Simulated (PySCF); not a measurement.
**How methods differ on the excitation energy of At+**

At+ [Xe] 4f14 5d10 6s2 6p4 (3P) → At+ [Xe] 4f14 5d10 6s1 6p4 7s1 (5P), as a difference of total energies. Computed with PySCF 2.14 in aug-cc-pVTZ-PP with ECP60MDF (6s5p4d2f, 55 functions), with scalar relativity through the core potential. Correlated levels: valence: 5s2 5p6 5d10 frozen. The calculations carry no spin-orbit coupling.

```csv
method,excitation energy (eV)
UHF,21.482
LDA,22.622
PBE,22.257
PBE0,22.339
r2SCAN,22.457
B3LYP,22.500
BP86,22.354
wB97X,23.087
LC-wPBE,22.700
MP2 (valence),21.259
SCS-MP2 (valence),21.370
```

Task: How much does correlation contribute at MP2 (valence)?

Result: 21.259 − (21.482) = -0.223 eV, measured against UHF.

Spin-orbit coupling is strong in these open shells (close to jj coupling). The scalar numbers leave it out and a first-order estimate fails, so it can dominate the gap to the real levels.

The upper state lies above the first ionisation limit, where it may autoionise and the basis confines it. A Rydberg-like electron needs more diffuse functions than a valence basis has.

The promoted electron is Rydberg-like, and one or two diffuse shells describe it only roughly, which tends to raise the upper state.
